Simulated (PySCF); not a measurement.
Ra: electron affinity

Ra- [Rn] 6d1 7s2 (2D) → Ra [Rn] 7s2 (1S), as a difference of total energies. Calculation: PySCF 2.14, in aug-cc-pVDZ-X2C (9s8p6d1f, 70 functions); the spin-free X2C one-electron Hamiltonian (Gaussian nucleus). Correlated levels: valence: [Rn] frozen. The calculations carry no spin-orbit coupling.

```
           method  electron affinity (eV)
              UHF                  -0.784
    MP2 (valence)                  -0.734
SCS-MP2 (valence)                  -0.740
   CCSD (valence)                  -0.660
CCSD(T) (valence)                  -0.636
```

The configuration of this anion was assumed by filling the next shell in order. It is not the known or likely ground configuration (Ca⁻, Sr⁻ and Ba⁻, for instance, bind a p electron), so these values are not the electron affinity of the element.

A negative affinity means that the anion lies above the atom at that level of theory.

The coupled-cluster amplitudes are large for Ra- (T1 above 0.03 or a double amplitude above 0.15), so a single reference is strained.
